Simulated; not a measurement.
The numbers below are computed, except where a source is named.
Initial-state core-level shifts of the berkelium ion Bk2+ when its valence configuration changes from [Rn] 5f9. Level of theory: scalar-relativistic Kohn-Sham, PBE, spin-polarised, spherical densities, finite nucleus; open shells are filled with parallel spins first (spin-orbit coupling, left out, can overturn this in heavy ions); Fermi nuclear charge, rms radius 5.82 fm (estimated from 0.836 A^(1/3) + 0.57 fm) (a radial shooting solver on a logarithmic mesh with Libxc functionals). Shifts are changes of the shell-averaged eigenvalues in eV (positive: less bound); the change of the density at the nucleus, which sets a Mossbauer isomer shift, is in e/bohr^3, on a base of 1.055e+07.

| valence | 3s | 4s | 5s | 6p | density at nucleus |
|---|---|---|---|---|---|
| 5f8 6d1 | -5.323 | -5.289 | -5.209 | -2.568 | +118 |
| 5f6 6d3 | -17.497 | -17.300 | -16.862 | -7.671 | +412 |
| 5f8 7s1 | -6.975 | -6.936 | -6.859 | -4.156 | +490 |
| 5f5 6d3 7p1 | -27.798 | -27.450 | -26.704 | -13.463 | +603 |
| 5f7 6d1 7p1 | -14.376 | -14.278 | -14.049 | -8.192 | +269 |
| 5f8.5 7p0.5 | -4.138 | -4.124 | -4.097 | -2.813 | +62 |
| 5f7 6d1 7s1 | -12.871 | -12.769 | -12.541 | -6.734 | +661 |
| 5f8 7p1 | -8.487 | -8.452 | -8.377 | -5.642 | +131 |
| 5f5 6d3 7s1 | -26.305 | -25.953 | -25.211 | -12.032 | +1053 |

Run times: 10 timed runs behind this needed 0.36 to 0.39 s of wall time each (median 0.38 s), on one thread (processor not recorded).
